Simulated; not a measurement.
Reactions of BFH$_{6}$SSi$_{2}$ (`FB(S)[SiH2][SiH3]`).

Gas-phase electronic energies from the program, PBE0-D4/def2-TZVP geometries. CCSD(T)/CBS adds triple-zeta CCSD(T) − MP2 to the extrapolated MP2 energy (def2 sets, frozen cores). This one scheme is used for every species. Functionals use def2-TZVPP. def2 core potentials past Kr. For Sn outer-core shells are correlated without core-valence functions, which leaves a few kJ/mol of doubt a bond. Each species was taken in one conformer, which may not be the lowest.

```csv
reaction,ωB97X-V (eV)
`FB(S)[SiH2][SiH3]` + `[OH][SnH3]` → `[SiH3][SiH2][O][SnH3]` + `FBS`,-1.16
`FB(S)[SiH2][SiH3]` + `BNC` → `BN(C)[SiH2][SiH3]` + `FBS`,-0.47
`FB(S)[SiH2][SiH3]` + H–F → `FB(F)S` + disilane,-1.64
`FB(S)[SiH2][SiH3]` + dimethylamine → `CN(C)B(F)S` + disilane,-1.41
`FB(S)[SiH2][SiH3]` + H₂O → `OB(S)[SiH2][SiH3]` + H–F,0.09
`FB(S)[SiH2][SiH3]` + H₂O → `OB(F)[SiH2][SiH3]` + H₂S,-0.73
`FB(S)[SiH2][SiH3]` + `OBCl` → `[SiH3][SiH2]OBCl` + `FBS`,-0.91
`FB(S)[SiH2][SiH3]` + CH₄ → `C[SiH2]B(F)S` + SiH₄,0.15
`FB(S)[SiH2][SiH3]` + H₂ → `FB[SiH2][SiH3]` + H₂S,0.68
```

Give the CCSD(T)/CBS values in the same order. (An estimate is asked.)

Computed: -1.20, -0.51, -1.54, -1.42, 0.05, -0.66, -0.92, 0.15, 0.71 eV.

Largest T1 diagnostic: 0.015, for `FB(S)[SiH2][SiH3]`.

Wall-clock times of runs on species here: PBE0-D4/def2-TZVP vibrational analysis (17 runs), 0.15 s to 4.5 min each. They ran on 2 to 4 threads of various AMD EPYC and Arm Neoverse processors (where recorded). Some shared hosts; development build.
